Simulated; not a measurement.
COS, charge +1, doublet, geometry from GFN2-xTB (a state made from the parent by changing its charge; the spin is typed, not shown lowest).

Input for the program:
Input:
```yaml
crystal:
  periodic: [false, false, false]
  atoms:
    - {symbol: O, position_ang: [-0.00000000, -0.00000000, -1.68366881]}
    - {symbol: C, position_ang: [-0.00000000, -0.00000000, -0.55245407]}
    - {symbol: S, position_ang: [0.00000000, 0.00000000, 1.04900468]}
basis:
  gaussian:
    orbitals: def2-SVP
total_charge: 1
magnetization: {spin_polarized: true, initial_magnetization: 1}
correlation: {method: ccsd_t}
```

Problem. What does this run give for the number of basis functions, coupled-cluster correlation energy (without the perturbative part), T1 diagnostic, total energy, MP2 correlation energy?

Solution. 
```
Property                                                                  Result
------------------------------------------------------------------  ------------
number of basis functions                                                     46
coupled-cluster correlation energy (without the perturbative part)    -0.4163 Eh
T1 diagnostic                                                              0.030
total energy                                                        -510.1250 Eh
MP2 correlation energy                                                -0.3942 Eh
```
